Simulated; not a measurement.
The numbers below are computed, except where a source is named.
Task: Es LV, configuration [Kr] 4d9. Level of theory: scalar-relativistic Kohn-Sham, LDA (Slater exchange, VWN5 correlation), spin-polarised, spherical densities, finite nucleus; open shells are filled with parallel spins first (spin-orbit coupling, left out, can overturn this in heavy ions); Fermi nuclear charge, rms radius 5.85 fm (estimated from 0.836 A^(1/3) + 0.57 fm) (a radial shooting solver on a logarithmic mesh with Libxc functionals). Some entries of the table are withheld. Estimate them.

| orbital | occ. | eigenvalue (eV) | <1/r> (bohr^-1) |
|---|---|---|---|
| 1s up | 1 | -141677.7 | 140.7 |
| 1s down | 1 | -141677.6 | 140.7 |
| 2s up | 1 | -29519.95 | 33.23 |
| 2s down | 1 | -29518.43 | 33.23 |
| 2p up | 3 | -24388.25 | 26.55 |
| 2p down | 3 | -24386.88 | 26.56 |
| 3s up | 1 | -9645.941 | 12.25 |
| 3s down | 1 | -9644.917 | 12.25 |
| 3p up | 3 | -8236.036 | 10.41 |
| 3p down | 3 | -8234.939 | 10.41 |
| 3d up | 5 | -7166.331 | 9.563 |
| 3d down | 5 | -7164.918 | 9.563 |
| 4s up | 1 | -4300.032 | 5.760 |
| 4s down | 1 | -4296.902 | 5.760 |
| 4p up | 3 | -3796.631 | 5.063 |
| 4p down | 3 | -3793.575 | 5.062 |
| 4d up | 5 | -3374.834 | 4.674 |
| 4d down | 4 | -3371.750 | 4.674 |
| 5s up | 0 | -2405.537 | 3.235 |
| 5s down | 0 | -2403.988 | 3.233 |
| 5p up | 0 | (1) | (2) |
| 5p down | 0 | (3) | (4) |

Result: 
(1) 5p up eigenvalue (eV): -2183.398
(2) 5p up <1/r> (bohr^-1): 2.925
(3) 5p down eigenvalue (eV): -2182.024
(4) 5p down <1/r> (bohr^-1): 2.923

The run behind this took 0.21 s of wall time on one thread (processor not recorded).
